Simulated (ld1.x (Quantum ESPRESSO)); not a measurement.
Pseudopotential generation for europium: TM semilocal, PBE, scalar-relativistic.

- Element: Eu
- Generator: ld1.x (Quantum ESPRESSO) 7.5
- Type: norm-conserving Troullier–Martins (semilocal form)
- Functional: PBE
- Relativity: scalar-relativistic
- Frozen core: [Kr] 4d10
- Valence charge: 17
- Reference configuration: 4f7 5s2 5p6 5d0 6s2 6p0
- Partial waves: 5p (bound): rc 1.80 bohr; 5d (bound, empty): rc 2.25 bohr; 4f (bound): rc 1.40 bohr; 5s (bound): rc 1.60 bohr
- Local potential: the s channel
- Core correction: a·sin(br)/r model core inside 0.80 bohr

Occupied shells without a wave of their own: 6s. They enter only through the test configuration that unscreens the potential, and ld1.x also counts them in the model core charge.

Problem. Estimate the cutoffs (Ry, on a coarse ladder) from which the occupation-weighted sum of valence levels, in a spherical-Bessel basis at the reference potential, stays within 10 and 1 mRy of its value at 400 Ry.

Solution. 200 Ry and 300 Ry.

Problem. Which valence shell sets the plane-wave cutoff?

Solution. 4f: its level needs 200 Ry to come within 1 mRy, against 80 Ry for 5s.

Problem. Tests: 4f7 5s2 5p6 5d0 6s1 6p0; 4f7 5s2 5p6 5d0 6s0 6p0; 4f6 5s2 5p6 5d0 6s0 6p0; 4f6 5s2 5p6 5d1 6s1 6p0; 4f7 5s2 5p5 5d0 6s2 6p0; 4f7 5s2 5p6 5d0.5 6s1.5 6p0; 4f7 5s2 5p6 5d1 6s0 6p0. Which has the largest error in its energy relative to the reference configuration, and how large is it?

Solution. 4f6 5s2 5p6 5d0 6s0 6p0, with -1237 meV (all-electron minus pseudo) on +41.66 eV.

ld1.x takes every shell without a wave as core, so the model core holds the 6s electrons as well and exchange and correlation see them twice. This cancels in the reference configuration, but the file is broken for other ones, and its errors say nothing about a proper core correction.

Cost: the calculation behind this needed 4.5 s of wall time on one thread (processor not recorded).
